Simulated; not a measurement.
All-electron atom: neutral darmstadtium in [Rn] 5f14 6d9 7s1 (a chosen configuration; the ground configuration is not known). All-electron calculation, scalar-relativistic Kohn-Sham, PBEsol, spin-polarised, spherical densities, finite nucleus; open shells are filled with parallel spins first (spin-orbit coupling, left out, can overturn this in heavy ions); Fermi nuclear charge, rms radius 6.05 fm (estimated from 0.836 A^(1/3) + 0.57 fm). Program: a radial shooting solver on a logarithmic mesh with Libxc functionals.

Unscreened Slater integrals over Kohn-Sham orbitals (eV). They are taken over the spin-up orbitals.

integral     value
F0(6d,6d)   12.760
F2(6d,6d)   6.5918
F4(6d,6d)   4.3432
F0(6d,7s)   10.500
G2(6d,7s)   3.8730
F0(6d,6p)   15.140
F2(6d,6p)   7.0855
G1(6d,6p)   7.7443
G3(6d,6p)   4.8470
F0(6d,5f)   16.352
F2(6d,5f)   4.5504
F4(6d,5f)   2.2110
G1(6d,5f)   1.5489
G3(6d,5f)   1.3673
G5(6d,5f)   1.0955
F0(7s,7s)   9.3529
F0(7s,6p)   11.511
G1(7s,6p)   1.2286
F0(7s,5f)   12.026
G3(7s,5f)  0.46222
F0(6p,6p)   19.885
F2(6p,6p)   10.878
F0(6p,5f)   23.334
F2(6p,5f)   9.4477
G2(6p,5f)   4.6645
G4(6p,5f)   3.6917
F0(5f,5f)   32.655
F2(5f,5f)   16.611
F4(5f,5f)   11.059
F6(5f,5f)   8.2125

Derived for the open shells (J is the average intra-shell exchange parameter used in DFT+U). 6d: Racah B = F2/49 - 5 F4/441 = 0.08528 eV, C = 35 F4/441 = 0.3447 eV, C/B = 4.04, F4/F2 = 0.659, J = (F2 + F4)/14 = 0.7811 eV.

Timing: the run behind this took 0.48 s on one thread (processor not recorded).
